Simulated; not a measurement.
Consider the ligand exchange at a B–N bond: `BN=CSC` + CH₃NH₂ → `BNC` + `CSC=N`.

Computed with an electronic-structure code on PBE0-D4/def2-TZVP structures; ΔE is electronic, products minus reactants. CCSD(T)/CBS is the MP2 limit (def2-TZVPP, def2-QZVPP) plus CCSD(T) − MP2 in def2-TZVPP, frozen cores. DFT in def2-TZVPP. B3LYP here is the variant with VWN-RPA as its local correlation; programs differ in this. Each species was taken in one conformer, which may not be the lowest.

```json
{"level": "PBE-D4", "ΔE (kcal/mol)": "-6.6", "difference from CCSD(T)/CBS": "3.2"}
{"level": "r2SCAN-D4", "ΔE (kcal/mol)": "-7.3", "difference from CCSD(T)/CBS": "2.5"}
{"level": "PBE0-D4", "ΔE (kcal/mol)": "-7.8", "difference from CCSD(T)/CBS": "2.0"}
{"level": "B3LYP-D4", "ΔE (kcal/mol)": "-7.4", "difference from CCSD(T)/CBS": "2.4"}
{"level": "ωB97X-V", "ΔE (kcal/mol)": "-9.9", "difference from CCSD(T)/CBS": "-0.1"}
{"level": "ωB97M-V", "ΔE (kcal/mol)": "-9.7", "difference from CCSD(T)/CBS": "0.1"}
{"level": "B2PLYP", "ΔE (kcal/mol)": "-8.8", "difference from CCSD(T)/CBS": "1.0"}
{"level": "PBE", "ΔE (kcal/mol)": "-6.8", "difference from CCSD(T)/CBS": "3.0"}
{"level": "r2SCAN", "ΔE (kcal/mol)": "-7.4", "difference from CCSD(T)/CBS": "2.4"}
{"level": "PBE0", "ΔE (kcal/mol)": "-8.1", "difference from CCSD(T)/CBS": "1.7"}
{"level": "B3LYP", "ΔE (kcal/mol)": "-7.8", "difference from CCSD(T)/CBS": "2.0"}
{"level": "HF/def2-TZVPP", "ΔE (kcal/mol)": "-11.3", "difference from CCSD(T)/CBS": "-1.5"}
{"level": "MP2/def2-TZVPP", "ΔE (kcal/mol)": "-9.7", "difference from CCSD(T)/CBS": "0.1"}
{"level": "SCS-MP2/def2-TZVPP", "ΔE (kcal/mol)": "-10.2", "difference from CCSD(T)/CBS": "-0.4"}
{"level": "CCSD/def2-TZVPP", "ΔE (kcal/mol)": "-10.4", "difference from CCSD(T)/CBS": "-0.6"}
{"level": "CCSD(T)/def2-TZVPP", "ΔE (kcal/mol)": "-10.1", "difference from CCSD(T)/CBS": "-0.3"}
{"level": "HF/def2-QZVPP", "ΔE (kcal/mol)": "-11.3", "difference from CCSD(T)/CBS": "-1.5"}
{"level": "MP2/def2-QZVPP", "ΔE (kcal/mol)": "-9.6", "difference from CCSD(T)/CBS": "0.2"}
{"level": "SCS-MP2/def2-QZVPP", "ΔE (kcal/mol)": "-10.1", "difference from CCSD(T)/CBS": "-0.3"}
{"level": "HF/CBS(def2)", "ΔE (kcal/mol)": "-11.3", "difference from CCSD(T)/CBS": "-1.5"}
{"level": "MP2/CBS(def2)", "ΔE (kcal/mol)": "-9.5", "difference from CCSD(T)/CBS": "0.3"}
{"level": "CCSD/CBS(def2)", "ΔE (kcal/mol)": "-10.2", "difference from CCSD(T)/CBS": "-0.4"}
{"level": "CCSD(T)/CBS", "ΔE (kcal/mol)": "-9.8", "difference from CCSD(T)/CBS": "0"}
```

Largest T1 diagnostic among the species: 0.015.

From PBE to PBE0 (25 % exact exchange), in def2-TZVPP and without D4, ΔE moves by −1.3 kcal/mol. In def2-TZVPP, CCSD(T) changes the Hartree–Fock value by +1.2 kcal/mol (the triples alone add +0.3 kcal/mol) and MP2 changes it by +1.5 kcal/mol.

CCSD(T)/CBS has its own doubt, a few kJ/mol and more with outer-core shells, so smaller differences from it don't rank the levels.

Wall times of runs on species here (7 to 11 atoms): PBE-D4/def2-TZVPP single point (4 runs), 0.9 to 2.4 s each; B3LYP-D4/def2-TZVPP single point (4 runs), 1.1 to 4.2 s each; B97M-V/def2-TZVPP single point (3 runs), 2.5 to 8.5 s each; wB97M-V/def2-TZVPP single point (4 runs), 3 to 11 s each; PBE0-D4/def2-TZVP relaxation (4 runs), 4.4 to 27 s each; CCSD(T)/def2-TZVPP single point (4 runs), 7 s to 2.1 min each. They ran on 2 to 4 threads of Arm Neoverse V1 or Arm Neoverse V2 (where recorded). Some hosts were shared, so the times are rough. The program was a development build.
